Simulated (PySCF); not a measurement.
I₃Sb, singlet, at a GFN2-xTB geometry (core potentials on I, Sb).

Input for PySCF:
```python
from pyscf import gto, scf, dft

mol = gto.Mole()
mol.atom = '''
    Sb    0.01294198    0.00090519    1.01247550
    I    -1.86865509   -1.50372426   -0.29957913
    I    -0.37382384    2.36628049   -0.32214675
    I     2.23002532   -0.86342726   -0.35254300
'''
mol.basis = 'def2-svp'
mol.ecp = {'I': 'def2-svp', 'Sb': 'def2-svp'}
mol.verbose = 4
mol.build()

mf = dft.RKS(mol)
mf.xc = 'b3lyp'
mf = mf.density_fit(auxbasis='def2-universal-jkfit')
mf.kernel()
```

Task: What is the computed total energy (DF-B3LYP/def2-SVP (PySCF))?

Result: -1133.835713 Ha

Task: Give the HOMO energy at the level DF-B3LYP/def2-SVP.

Result: -7.24 eV

Task: Give the nuclear repulsion energy at the level DF-B3LYP/def2-SVP.

Result: 571.9059 Eh

Task: What is the computed dipole moment (DF-B3LYP/def2-SVP)?

Result: 1.90 D
